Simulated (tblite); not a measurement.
C8H15P.
Structure used (GFN2-xTB), in Å, numbered top down from 1:
```
atom  x, y, z in Å
C1    -2.5057   -2.0948   -0.4316
C2    -1.1830   -2.0576   -0.3762
P3    -0.2258   -1.0323    0.7838
C4     1.1537   -0.5864   -0.3914
C5     2.0734    0.4582    0.2310
C6     3.2391    0.8038   -0.6877
C7    -1.2246    0.5148    0.7296
C8    -1.6722    0.9875    1.8854
C9    -1.5060    1.1821   -0.5811
H10   -3.0341   -2.7699   -1.0865
H11   -3.1134   -1.4423    0.1753
H12   -0.5861   -2.7425   -0.9682
H13    1.7151   -1.5075   -0.5771
H14    0.7508   -0.2380   -1.3464
H15    1.5011    1.3625    0.4549
H16    2.4555    0.0740    1.1800
H17    3.8890    1.5411   -0.2218
H18    3.8286   -0.0847   -0.9043
H19    2.8771    1.2124   -1.6295
H20   -2.2760    1.8804    1.9476
H21   -1.4458    0.4954    2.8169
H22   -2.3120    1.9056   -0.4724
H23   -1.7888    0.4476   -1.3339
H24   -0.6218    1.7105   -0.9373
```

Computed values, GFN2-xTB/tblite, gas phase, harmonic and unscaled. The method is semi-empirical: single wavenumbers can be off by several per cent or more. One conformer, not necessarily the lowest.

Harmonic wavenumbers (cm⁻¹): 46.4, 60.8, 84.8, 96.5, 117.9, 150.7, 158.1, 216.8, 248.0, 263.3, 286.2, 340.3, 363.6, 377.3, 457.9, 550.4, 633.6, 685.7, 705.3, 748.0, 762.8, 852.8, 887.8, 905.4, 945.7, 947.4, 996.5, 1000.9, 1007.2, 1012.9, 1033.6, 1080.9, 1114.1, 1194.3, 1208.6, 1216.9, 1242.1, 1270.1, 1339.5, 1389.5, 1398.3, 1408.6, 1415.9, 1448.2, 1478.0, 1486.7, 1497.8, 1504.3, 1506.1, 1648.9, 1681.7, 2930.8, 2943.8, 2957.9, 2975.8, 2998.2, 3015.2, 3016.6, 3022.4, 3024.2, 3029.8, 3036.4, 3073.2, 3078.6, 3103.3, 3110.3.

A = 1833, B = 896.4, C = 745.1 MHz; mass 142.091 u (most abundant isotopes); point group C1, symmetry number 1.

Zero-point energy?

Half the sum of the wavenumbers: 44896 cm⁻¹ = 537.07 kJ/mol.

What is S at 500 K and 1 bar for an ideal gas of classical rigid rotors and harmonic oscillators?

Translation 181.42, rotation 131.77, vibration 273.34: S = 586.5 J/(mol K).

And Cp and H(500 K) − H(0)?

Cp = 289.38 J/(mol K), of which vibrations give 256.12 (their classical limit is 66 R = 548.8); H(500 K) − H(0) = 84.85 kJ/mol without the zero-point energy, 68.22 from vibrations.

What must be added to the electronic energy to get the Gibbs energy at 500 K and 1 bar?

ZPE + [H(500 K) − H(0)] − T·S = 537.07 + 84.85 − 293.27 = 328.65 kJ/mol.

How do the functions run with temperature in this model?

```tsv
T (K)	S (J/(mol K))	Cp (J/(mol K))	H − H(0) (kJ/mol)	G − H(0) (kJ/mol)	ln q(vib)
150	356.0	123.7	12.00	-41.40	4.34
250	430.1	171.2	26.72	-80.81	7.98
298.15	462.3	195.4	35.54	-102.31	9.67
400	526.9	245.7	58.04	-152.72	13.14
600	642.6	326.2	115.68	-269.90	19.71
900	791.3	406.5	226.51	-485.69	28.89
```

q(vib) and H(0) count from the zero-point level.

Hindered rotation and anharmonicity are outside this model. Other conformers, if any are populated, would add a mixing term that is left out. The structure is chiral; the term R ln 2 for an equal mix with its mirror image is left out.

Timing: the GFN2-xTB harmonic vibrations run behind this (24 atoms in its input) took 0.97 s of wall time on one thread of Arm Neoverse V2. The host was shared, so the time is rough.
